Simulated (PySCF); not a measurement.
C3H9NSi, SMILES [SiH3][C@H]1CCN1. Atoms are numbered in the order given.

```xyz
14

Si     1.7453     0.2956     0.2565
C      0.0842    -0.3616    -0.3705
C     -0.9532    -0.9008     0.6442
C     -1.9772    -0.0427    -0.1158
N     -0.8702     0.7151    -0.7014
H      2.3814     1.1495    -0.7945
H      1.5235     1.1152     1.4858
H      2.6852    -0.8250     0.5847
H      0.2309    -1.0965    -1.1898
H     -1.1134    -1.9869     0.6674
H     -0.7799    -0.5401     1.6689
H     -2.6893     0.5529     0.4802
H     -2.5545    -0.6449    -0.8456
H     -0.9494     0.9628    -1.6847
```

Geometry optimised at PBE0-D3(BJ)/def2-SVP. The structure was generated by enumeration; whether it is a known compound was not checked.

Two levels are set side by side: PBE/pcSseg-1 (PySCF) and B3LYP/pcSseg-1 (PySCF). GIAO shifts against NH3 (¹⁵N), TMS (²⁹Si), TMS (¹H), TMS (¹³C) at the same level; non-relativistic, no solvent, atoms listed together averaged. Differences are taken from unrounded values.

```json
[
 {"quantity": "δ(²⁹Si) of Si1 (ppm)", "PBE": "-67.2"},
 {"quantity": "δ(¹³C) of C2 (ppm)", "PBE": "53.1"},
 {"quantity": "δ(¹³C) of C3 (ppm)", "PBE": "30.8"},
 {"quantity": "δ(¹³C) of C4 (ppm)", "PBE": "57.1"},
 {"quantity": "δ(¹⁵N) of N5 (ppm)", "PBE": "53.3"},
 {"quantity": "δ(¹H) of H6, H7, H8 (ppm)", "PBE": "4.17"},
 {"quantity": "δ(¹H) of H9 (ppm)", "PBE": "4.43"},
 {"quantity": "δ(¹H) of H14 (ppm)", "PBE": "0.48"}
]
```

Question: These are the PBE values. What does B3LYP give? (An estimate is asked for; the answer gives what the named calculation found.)

Answer: 
| quantity | B3LYP | PBE minus B3LYP |
|---|---|---|
| δ(²⁹Si) of Si1 (ppm) | -64.0 | -3.2 |
| δ(¹³C) of C2 (ppm) | 51.9 | 1.3 |
| δ(¹³C) of C3 (ppm) | 30.4 | 0.4 |
| δ(¹³C) of C4 (ppm) | 56.2 | 0.9 |
| δ(¹⁵N) of N5 (ppm) | 49.6 | 3.7 |
| δ(¹H) of H6, H7, H8 (ppm) | 4.04 | 0.13 |
| δ(¹H) of H9 (ppm) | 4.14 | 0.30 |
| δ(¹H) of H14 (ppm) | 0.51 | -0.02 |

Rough cost on one machine, each run with all the roots and properties that it gave: B3LYP against PBE within a factor of 2.
